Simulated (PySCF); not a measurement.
Intended: HfO$_{2}$ (SMILES [O]=[Hf]=[O]), singlet, at a GFN2-xTB geometry (such geometries of metal compounds can be far from the true shape) (core potentials on Hf), M062X/def2-SVP, TDA in PySCF.

The PySCF input:
```python
from pyscf import gto, scf, dft, tdscf

mol = gto.Mole()
mol.atom = '''
    Hf    0.111724   -0.089522    0.109087
    O     0.619185    0.660970   -1.428130
    O    -1.624701    0.144727    0.446346
'''
mol.basis = 'def2-svp'
mol.ecp = {'Hf': 'def2-svp'}
mol.charge = 0
mol.spin = 0
mol.verbose = 3
mol.build()

mf = dft.RKS(mol)
mf.xc = 'm062x'
mf.kernel()
td = mf.TDA()
td.nstate = 5
td.kernel()
td.analyze(verbose=3)
```

It wrote (shortened):

```
converged SCF energy = -198.185274784497
<class 'pyscf.tdscf.rks.TDA'> does not have attributes  nstate
Excitation energies (eV)
[2.23322755 2.99712614 3.1433776 ]

** Singlet excitation energies and oscillator strengths **
Excited State   1:      2.23323 eV    555.18 nm  f=0.0030
Excited State   2:      2.99713 eV    413.68 nm  f=0.0057
Excited State   3:      3.14338 eV    394.43 nm  f=0.0149
```

Q: What went wrong, and how is it mended?

A: td.nstate is no attribute, so the default of three states ran. The run ends without an error and gives excitation energies of 2.23, 3.00, 3.14 eV, where the correct input gives 2.23, 3.00, 3.14, 3.69, 3.80 eV. Mend: td.nstates.
```diff
 td = mf.TDA()
-td.nstate = 5
+td.nstates = 5
 td.kernel()
```
